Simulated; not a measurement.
Results of a calculation; reference values are marked as such.
Polarisability of neutral berkelium, [Rn] 5f9 7s2, at imaginary frequency. Code: a radial shooting solver on a logarithmic mesh with Libxc functionals. Model: scalar-relativistic Kohn-Sham, LB94 model potential, spin-unpolarised, spherical densities, finite nucleus; Fermi nuclear charge, rms radius 5.82 fm (estimated from 0.836 A^(1/3) + 0.57 fm). Response by self-consistent Sternheimer equations with the Hartree and adiabatic LDA kernel, the relativistic mass of each level held fixed and spin-orbit coupling left out.

| w (hartree) | alpha1(iw) (bohr^3) |
|---|---|
| 0.00266 | 90.97 |
| 0.0143 | 90.35 |
| 0.0360 | 87.05 |
| 0.0697 | 78.01 |
| 0.118 | 62.37 |
| 0.186 | 44.30 |
| 0.280 | 29.14 |
| 0.413 | 18.76 |
| 0.605 | 12.23 |
| 0.892 | 8.032 |
| 1.35 | 5.102 |
| 2.12 | 2.961 |
| 3.59 | 1.466 |
| 6.94 | 0.5483 |
| 17.5 | 0.1208 |

Static values: alpha1 = 91.00 bohr^3 (13.48 angstrom^3; uncoupled 167.2). C6 = 1204, triple-dipole C9 = 76240 atomic units. One-pole (London) frequency 4 C6 / (3 alpha1^2) = 0.194 hartree, against 0.270 for minus the highest occupied eigenvalue. Recommended static value: 125 bohr^3 (Schwerdtfeger and Nagle, 2023 table).

Beside tabulated values, note that spin-unpolarised runs miss the spin-polarisation part of the exchange energy of open shells.

Time and hardware: the calculation behind this took 1.1 s on one thread (processor not recorded).
